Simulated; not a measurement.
**Nudged elastic band run: AlBrH3N**

input.yaml

```yaml
crystal:
  periodic: [false, false, false]
  atoms:
    - { symbol: "N", position_ang: [-0.540941, 0.312709, -0.788447] }
    - { symbol: Al, position_ang: [0.368436, -0.089836, 0.667051] }
    - { symbol: Br, position_ang: [1.483842, -2.057695, 0.696011] }
    - { symbol: H, position_ang: [-1.07689, 1.164467, -0.914873] }
    - { symbol: H, position_ang: [-0.605109, -0.268556, -1.616908] }
    - { symbol: H, position_ang: [0.412761, 0.874911, 1.910967] }
basis:
  gaussian: { orbitals: def2-SVP }
hamiltonian:
  xc: pbe0
neb:
  order_check: false
  images: 5
  f_tol: 0.03
  max_iterations: 10
  initial_path: idpp
  final_atoms:
    - { symbol: "N", position_ang: [-0.54050601, 0.31238803, -0.78785036] }
    - { symbol: Al, position_ang: [0.36898239, -0.09074606, 0.66737374] }
    - { symbol: Br, position_ang: [1.48396346, -2.05894781, 0.69456524] }
    - { symbol: H, position_ang: [-0.60528986, -0.26802541, -1.61700661] }
    - { symbol: H, position_ang: [-1.07621615, 1.16462906, -0.91302337] }
    - { symbol: H, position_ang: [0.41116517, 0.87670219, 1.90974235] }
```

Launched with:

```bash
$ dft run input.yaml --threads 1 --pin off --max-ram 2048MiB --backend cpu --events-out ev --progress --plain --runs-dir out
```

Output, in part (warnings, iteration lines, the closing report on the highest movable image, with atoms numbered from 0):

```
NEB end point (image 0): max|allowed force component| = 4.551e-3 eV/Å (the criterion of neb.relax_end_points is 1.000e-2)
NEB end point (image 6): max|allowed force component| = 5.150e-3 eV/Å (the criterion of neb.relax_end_points is 1.000e-2)
NEB iter   1: max|band force component| = 6.838e-1 eV/Å  barrier→ = 0.4394 eV  barrier← = 0.4394 eV  Δτ_max = 0.1200 Å  (167 SCF iters)
NEB iter   2: max|band force component| = 3.426e-1 eV/Å  barrier→ = 0.4014 eV  barrier← = 0.4015 eV  CI = image 3  Δτ_max = 0.0509 Å  (133 SCF iters)
NEB iter   3: max|band force component| = 2.484e-1 eV/Å  barrier→ = 0.3890 eV  barrier← = 0.3890 eV  CI = image 3  Δτ_max = 0.0686 Å  (119 SCF iters)
NEB iter   4: max|band force component| = 1.725e-1 eV/Å  barrier→ = 0.3794 eV  barrier← = 0.3794 eV  CI = image 3  Δτ_max = 0.0239 Å  (120 SCF iters)
NEB iter   5: max|band force component| = 9.187e-2 eV/Å  barrier→ = 0.3769 eV  barrier← = 0.3769 eV  CI = image 3  Δτ_max = 0.0192 Å  (119 SCF iters)
NEB iter   6: max|band force component| = 2.206e-2 eV/Å  barrier→ = 0.3760 eV  barrier← = 0.3760 eV  CI = image 3  Δτ_max = 0.0000 Å  (239 SCF iters)
Total energy: -78159.77793415 eV, -2872.3188604796 hartree
Atom 0 at    -0.774226     0.334838    -0.653640 Å, force     0.019247    -0.004346     0.009230 eV/Å
Atom 1 at     0.367000    -0.096908     0.650054 Å, force    -0.018139     0.006655    -0.022067 eV/Å
Atom 2 at     2.234708    -1.319513     0.241254 Å, force     0.006967    -0.003836     0.003554 eV/Å
Atom 3 at    -0.549852     1.033504    -1.356678 Å, force    -0.011288    -0.012123     0.009197 eV/Å
Atom 4 at    -1.392531    -0.351297    -1.077180 Å, force     0.003510     0.012928    -0.000353 eV/Å
Atom 5 at     0.157001     0.335376     2.149992 Å, force    -0.000298     0.000721     0.000437 eV/Å
Dipole moment:    -0.314327     0.142505    -0.244297 e Å
```

The run converged. Another band between the same ends (5 images) ends at a top of the same energy, where a vibrational analysis finds 1 clearly imaginary mode.

Final band (atoms are numbered from 1 in the order of the input):

| image | path coordinate (Å) | energy (kJ/mol) | dihedral H5–N1–Al2–Br3 (°) |
| --- | --- | --- | --- |
| 0 | 0.00 | 0.0 | 0 |
| 1 | 0.55 | 9.1 | 25 |
| 2 | 1.10 | 27.2 | 47 |
| 3 | 1.65 | 36.3 | 73 |
| 4 | 2.20 | 27.3 | 108 |
| 5 | 2.75 | 9.1 | 145 |
| 6 | 3.30 | 0.0 | -180 |

Time of the run: 50 s on 1 thread of Intel(R) Xeon(R) 6975P-C (Granite Rapids), with other jobs on the host, peak memory 0.26 GiB.
